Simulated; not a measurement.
Values are calculated unless marked as measured or tabulated.
Si+, 13 electrons, occupied as [He] 2s2 2p5.75 3s2 3p1 3d0.25 (fractional occupations, a model configuration). Level of theory: Dirac Kohn-Sham, LDA (Slater exchange, VWN5 correlation), spin-unpolarised, spherical densities, point nucleus; open shells fill j = l - 1/2 first (a radial shooting solver on a logarithmic mesh with Libxc functionals).

Unscreened Slater integrals over Kohn-Sham orbitals (hartree). Large and small components are both included. Empty in this configuration: 3p3/2.

| integral | value |
|---|---|
| F0(3d3/2,3d3/2) | 0.22981 |
| F2(3d3/2,3d3/2) | 0.10945 |
| F0(3d3/2,3p1/2) | 0.28052 |
| G1(3d3/2,3p1/2) | 0.14656 |
| F0(3d3/2,3s1/2) | 0.29190 |
| G2(3d3/2,3s1/2) | 0.095895 |
| F0(3d3/2,2p3/2) | 0.31889 |
| F2(3d3/2,2p3/2) | 0.024927 |
| G1(3d3/2,2p3/2) | 0.010455 |
| G3(3d3/2,2p3/2) | 0.0058136 |
| F0(3d3/2,3p3/2) | 0.28032 |
| F2(3d3/2,3p3/2) | 0.12165 |
| G1(3d3/2,3p3/2) | 0.14676 |
| G3(3d3/2,3p3/2) | 0.086015 |
| F0(3p1/2,3p1/2) | 0.38470 |
| F0(3p1/2,3s1/2) | 0.41420 |
| G1(3p1/2,3s1/2) | 0.27155 |
| F0(3p1/2,2p3/2) | 0.52573 |
| G2(3p1/2,2p3/2) | 0.032635 |
| F0(3p1/2,3p3/2) | 0.38418 |
| G2(3p1/2,3p3/2) | 0.19405 |
| F0(3s1/2,3s1/2) | 0.45188 |
| F0(3s1/2,2p3/2) | 0.60194 |
| G1(3s1/2,2p3/2) | 0.043325 |
| F0(3s1/2,3p3/2) | 0.41354 |
| G1(3s1/2,3p3/2) | 0.27083 |
| F0(2p3/2,2p3/2) | 1.7277 |
| F2(2p3/2,2p3/2) | 0.79277 |
| F0(2p3/2,3p3/2) | 0.52441 |
| F2(2p3/2,3p3/2) | 0.081940 |
| G0(2p3/2,3p3/2) | 0.033559 |
| G2(2p3/2,3p3/2) | 0.032626 |
| F0(3p3/2,3p3/2) | 0.38366 |
| F2(3p3/2,3p3/2) | 0.19382 |

Time and hardware: the calculation behind this took 0.12 s of wall time on one thread of Arm Neoverse N1. The host was shared, so the time is rough.
